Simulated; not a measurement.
Species: Kr3+. Configuration: [Ar] 3d8 4s2 4p5 (not the ground configuration).

Method: scalar-relativistic Kohn-Sham, BLYP, spin-unpolarised, spherical densities, point nucleus; computed with a radial shooting solver on a logarithmic mesh with Libxc functionals.

Energy parts (eV):
total: -75682.716
kinetic: 77430.520
electron-nucleus: -180411.884
Hartree: 29859.899
exchange-correlation: -2561.251

Orbitals (lengths in bohr, moments of r in powers of bohr; r(90%) holds 90 % of the orbital's charge):
| orbital | occ. | eigenvalue (eV) | r(90%) | <r^4> |
|---|---|---|---|---|
| 1s | 2 | -14239.43 | 0.0742 | 0.00001386 |
| 2s | 2 | -1945.558 | 0.284 | 0.002717 |
| 2p | 6 | -1729.656 | 0.261 | 0.001965 |
| 3s | 2 | -333.5475 | 0.772 | 0.1519 |
| 3p | 6 | -264.4858 | 0.800 | 0.1742 |
| 3d | 8 | -150.9765 | 0.847 | 0.2232 |
| 4s | 2 | -65.9069 | 2.01 | 6.945 |
| 4p | 5 | -48.5897 | 2.28 | 11.51 |
| 4d | 0 | -24.8264 | 3.23 | 45.07 |
| 5s | 0 | -21.7794 | 4.55 | 187.3 |

The highest occupied level is 4p at -48.590 eV. The density falls to 0.001 e/bohr^3 at r = 3.23 bohr. Summed over all electrons, <r^2> = 23.40 bohr^2, which gives a Langevin (diamagnetic) susceptibility term of -18.5 x 10^-6 cm^3/mol.

Run time: the run behind this needed 0.09 s on one thread (processor not recorded).
